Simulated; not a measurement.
The numbers below are computed, except where a source is named.
Cf IV, configuration [Rn] 5f9 (the NIST ground configuration). Code: a radial shooting solver on a logarithmic mesh with Libxc functionals. Model: non-relativistic Kohn-Sham, B86b exchange with PBE correlation, spin-polarised, spherical densities, point nucleus; open shells are filled with parallel spins first (spin-orbit coupling, left out, can overturn this in heavy ions); relativity is left out, which matters for an element this heavy.

Radial electron density D(r) = 4 pi r^2 rho(r):

```
   r/bohr * D(r) (the largest magnitude, 184, reaches the edge; | marks zero)
 0.001093 | *
 0.001272 |  *
 0.001481 |   *
 0.001724 |    *
 0.002007 |      *
 0.002336 |        *
 0.002742 |          *
 0.003192 |             *
 0.003716 |                *
 0.004326 |                    *
 0.005036 |                       *
 0.005862 |                           *
 0.006825 |                               *
 0.007945 |                                  *
 0.009249 |                                    *
  0.01077 |                                     *
  0.01254 |                                     *
  0.01459 |                                    *
  0.01699 |                                   *
  0.01978 |                                  *
  0.02302 |                                   *
   0.0268 |                                       *
   0.0312 |                                            *
  0.03633 |                                                 *
  0.04229 |                                                     *
  0.04923 |                                                      *
  0.05731 |                                                    *
  0.06726 |                                                *
   0.0783 |                                               *
  0.09115 |                                                *
   0.1061 |                                                    *
   0.1235 |                                                     *
   0.1438 |                                                 *
   0.1674 |                                         *
   0.1949 |                                    *
   0.2269 |                                     *
   0.2642 |                                        *
   0.3075 |                                      *
    0.358 |                              *
   0.4168 |                   *
   0.4852 |              *
   0.5648 |             *
   0.6576 |             *
   0.7655 |            *
   0.8912 |         *
    1.037 |      *
    1.208 |    *
    1.406 |   *
     1.65 |  *
    1.921 | *
    2.236 |*
    2.603 *
    3.031 *
    3.528 *
    4.107 *
    4.782 *
    5.567 *
```

D(r) has 5 maxima, at r = 0.0116, 0.0477, 0.119, 0.275, 0.642 bohr, and minima at 0.0195, 0.0777, 0.204, 0.534 bohr, inside which lie 1.89, 11.39, 31.26, 62.14 electrons.

Run time: the run behind this took 0.31 s of wall time on one thread (processor not recorded).
